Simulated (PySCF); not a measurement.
## Two-component Hartree-Fock for U(57+) (uranium, charge +57)

Start: [Ar] 3d10 4s2 4p5; 4p1/2 filled at m_j = +1/2; 4p3/2 filled at m_j = -3/2, -1/2, +1/2, +3/2. Calculated with PySCF 2.14 in an uncontracted even-tempered set (16 s from 9.6 bohr⁻², ratio 2.8; 14 p from 12 bohr⁻², ratio 2.8; 8 d from 22 bohr⁻², ratio 2.8; 4 f from 55 bohr⁻², ratio 3): generalised Hartree-Fock with the X2C-1e Hamiltonian and a Gaussian nucleus; one run each with spin-orbit coupling (SO) screened by Boettger's factors, then bare. This is a chosen level, not necessarily the ground level.

```tsv
spinor shell	electrons	ε, screened SO (eV)	ε, bare SO (eV)	weight of nominal j (bare SO)	rms radius, bare SO (bohr)
1s1/2	2	-119550.8	-119546.7	1.000	0.0153
2s1/2	2	-25172.4	-25171.1	1.000	0.0618
2p1/2	2	-24374.3	-24458.3	1.000	0.0516
2p3/2	4	-20539.2	-20518.2	1.000	0.0613
3s1/2	2	-8727.9	-8727.5	1.000	0.156
3p1/2	2	-8375.8	-8395.6	1.000	0.148
3p3/2	4	-7448.4	-7443.2	1.000	0.166
3d3/2	4	-6914.2	-6928.9	1.000	0.143
3d5/2	6	-6725.1	-6716.2	1.000	0.148
4s1/2	2	-4123.8	-4123.7	1.000	0.327
4p1/2	1	-3980.2	-3986.8	1.000	0.317
4p3/2	4	-3668.1	-3666.3	1.000	0.342
```

| quantity | screened SO | bare SO |
| --- | --- | --- |
| E (hartree) | -25434.81968 | -25439.17687 |
| M_J | 1/2 | 1/2 |
| ⟨J²⟩ | 0.751 | 0.751 |
| ⟨L²⟩ | 2.174 | 2.185 |
| ⟨S²⟩ | 0.923 | 0.934 |

Each row is a mean over spinors that exchange with the open shell spreads.

Breit and QED terms are absent; they matter most for the inner s and p1/2 levels.

Densities and radii are taken from the X2C orbitals without a picture-change correction, which distorts them close to the nucleus.
